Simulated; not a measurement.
`[OH][Y]([Cl])[Cl]` + H₂O → `[OH][Y]([OH])[Cl]` + HCl at 298.15 K and 1 bar (formal hydrolysis of a Y–Cl bond).

Calculated with an electronic-structure code (gas phase, PBE0-D4/def2-TZVP geometries, no zero-point term in ΔE). CCSD(T)/CBS adds triple-zeta CCSD(T) − MP2 to the extrapolated MP2 energy (def2 sets, frozen cores). This one scheme is used for every species. def2 core potentials past Kr. For Y outer-core shells are correlated without core-valence functions, which leaves a few kJ/mol of doubt a bond. One conformer a species, not always the lowest.

```
            species  CCSD(T)/CBS energy (Eh)  H − E (kJ/mol)  S (J/(mol·K))
`[OH][Y]([Cl])[Cl]`              -1033.83051            57.9          358.9
                H₂O                -76.37941            66.4          188.7
`[OH][Y]([OH])[Cl]`               -649.80681            89.1          356.0
                HCl               -460.38127            26.6          186.8
```

H − E and S are ideal-gas, rigid-rotor, harmonic terms from PBE0-D4/def2-TZVP, for one conformer and one mirror image of each species. 1 Eh = 2625.50 kJ/mol, R = 8.31446 J/(mol·K).

Problem. By hand: ΔE, ΔH, ΔS and ΔG.

Solution. ΔE = (-649.80681) + (-460.38127) − (-1033.83051) − (-76.37941) = 0.02184 Eh = 57.3 kJ/mol. Δ(H − E) = 89.1 + 26.6 − 57.9 − 66.4 = -8.6, so ΔH = 48.7 kJ/mol. ΔS = 356.0 + 186.8 − 358.9 − 188.7 = -4.8 J/(mol·K). ΔG = 48.7 − 298.15 × (-4.8)/1000 = 50.1 kJ/mol.

Problem. By hand: the equilibrium constant, and the temperature at which ΔG would vanish if ΔH and ΔS stayed fixed.

Solution. log₁₀ K = −ΔG/(RT ln 10) = -8.8. ΔH and −TΔS have one sign here, so there is no such temperature.

The number of gas molecules stays the same, so ΔS is small and ΔH decides. A doubt of 5 kJ/mol in ΔE shifts log₁₀ K by 0.9 here. Other conformers and mirror images would add mixing entropy, several J/(mol·K) or more a flexible species. Modes under 60 cm⁻¹, often nearly free rotors, make the harmonic entropy too high. These are equilibria of isolated gas molecules and say nothing of rates. Largest T1 diagnostic: 0.013 (customary marks: 0.02 for closed shells, 0.045 for open ones).

ΔS is within the doubt of such terms, so its sign, and with it that verdict, could turn.

Wall times of runs on species here (2 to 6 atoms): PBE0-D4/def2-TZVP relaxation (4 runs), 0.65 to 28 s each; PBE0-D4/def2-TZVP vibrational analysis (4 runs), 0.8 to 60 s each. They ran on 2 to 4 threads (processor not recorded). The program was a development build.
